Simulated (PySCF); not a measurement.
Molecule: SMILES Fc1cccnc1, C$_{5}$H$_{4}$FN.

Geometry (Å), atoms numbered from 1 in this order:
```xyz
11

F     2.3865    0.1711    0.0514
C     1.0705   -0.0102    0.0134
C     0.2111    1.0792    0.0280
C    -1.1559    0.8179   -0.0098
C    -1.5839   -0.5091   -0.0601
N    -0.7480   -1.5442   -0.0756
C     0.5569   -1.3043   -0.0398
H     0.6138    2.0934    0.0682
H    -1.8808    1.6347    0.0002
H    -2.6536   -0.7433   -0.0892
H     1.2447   -2.1573   -0.0528
```

Geometry PBE0-D3(BJ)/def2-SVP throughout; GIAO in PySCF 2.14.0 with density-fitted response routines, gas phase, one conformer, non-relativistic; equivalent atoms averaged; basis pcSseg-1.

For orientation, PBE0 gives these absolute shieldings σ: F1 303.6, C2 18.0, C5 33.7, C3 57.4, N6 -105.9, H11 22.57, H10 22.67, H8 23.89, H9 24.02 ppm.

A run gave: F1 279.0, C2 7.8, C5 26.8, C3 51.2, N6 -109.9, H11 22.89, H10 22.97, H8 24.32, H9 24.39 ppm (absolute shieldings σ).

Problem. Which functional was used in that run?
A. BHandHLYP
B. BP86
C. WP04
D. B3LYP
E. BLYP

Solution. E. C2 tells them apart best: BLYP gives 7.8, BP86 gives 13.7, BHandHLYP gives 16.2, B3LYP gives 11.0, WP04 gives 4.8 ppm.

Wall time of the runs with 11 atoms in the input: BHandHLYP/pcSseg-1 NMR shielding, 14 s; B3LYP/pcSseg-1 NMR shielding, 14 s; PBE0/pcSseg-1 NMR shielding, 18 s; BLYP/pcSseg-1 NMR shielding, 20 s; BP86/pcSseg-1 NMR shielding, 22 s. They ran on one thread (processor not recorded). Each time covers all that its run computed.
